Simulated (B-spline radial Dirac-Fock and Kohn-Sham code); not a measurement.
Core-hole lifetimes of Pa³⁺

System: Pa³⁺ in the configuration 1s2 2s2 2p6 3s2 3p6 3d10 4s2 4p6 4d10 4f14 5s2 5p6 5d10 5f2 6s2 6p6, inside a Watson sphere of charge -3 and radius 3 Å (a model of the Madelung potential; inside it an electron's potential energy is raised by 14.4 eV).

The computed values come from a B-spline atomic structure program: independent-particle rates on relativistic LDA orbitals of the hole state (multipoles up to L = 3, Coulomb Auger matrix elements, transition energies from Dirac-Fock).

Partial widths are in eV. Coster-Kronig decay leaves a hole in the same principal shell; its rates are the weakest part of the model, often 1.5 to 2.5 times too large and more for N holes. Holes without an open Auger channel, or with an unreliable SCF state, are not listed.

| hole | radiative | Auger | Coster-Kronig | total | fluorescence yield | lifetime (fs) |
| --- | --- | --- | --- | --- | --- | --- |
| K (1s) | 86.9 | 2.02 | 0 | 89.0 | 0.977 | 0.00740 |
| L1 (2s) | 2.32 | 2.23 | 11.7 | 16.2 | 0.143 | 0.0405 |
| L2 (2p1/2) | 4.01 | 3.10 | 0.846 | 7.95 | 0.504 | 0.0827 |
| L3 (2p3/2) | 3.40 | 4.53 | 0 | 7.93 | 0.428 | 0.0830 |
| M1 (3s) | 0.108 | 1.61 | 17.9 | 19.6 | 0.00551 | 0.0336 |
| M2 (3p1/2) | 0.118 | 1.72 | 12.8 | 14.7 | 0.00801 | 0.0449 |
| M3 (3p3/2) | 0.130 | 2.37 | 8.11 | 10.6 | 0.0123 | 0.0620 |
| M4 (3d3/2) | 0.167 | 3.22 | 0.242 | 3.63 | 0.0459 | 0.182 |
| M5 (3d5/2) | 0.155 | 3.44 | 0 | 3.59 | 0.0430 | 0.183 |
| N1 (4s) | 0.00602 | 0.409 | 13.9 | 14.3 | 0.000420 | 0.0459 |
| N2 (4p1/2) | 0.00761 | 0.445 | 12.6 | 13.1 | 0.000581 | 0.0503 |
| N3 (4p3/2) | 0.00536 | 0.501 | 9.20 | 9.70 | 0.000553 | 0.0678 |
| N4 (4d3/2) | 0.00378 | 0.610 | 5.49 | 6.11 | 0.000620 | 0.108 |
| N5 (4d5/2) | 0.00294 | 0.698 | 5.89 | 6.59 | 0.000447 | 0.0999 |
| N6 (4f5/2) | 0.000106 | 0.189 | 0 | 0.189 | 0.000560 | 3.48 |
| N7 (4f7/2) | 9.64e-05 | 0.213 | 0 | 0.214 | ? | ? |

Question: What are the fluorescence yield and the lifetime of the N7 (4f7/2) hole?

Answer: The yield is the radiative width over the total, 0.000451, and the lifetime is ħ/Γ = 3.08 fs.
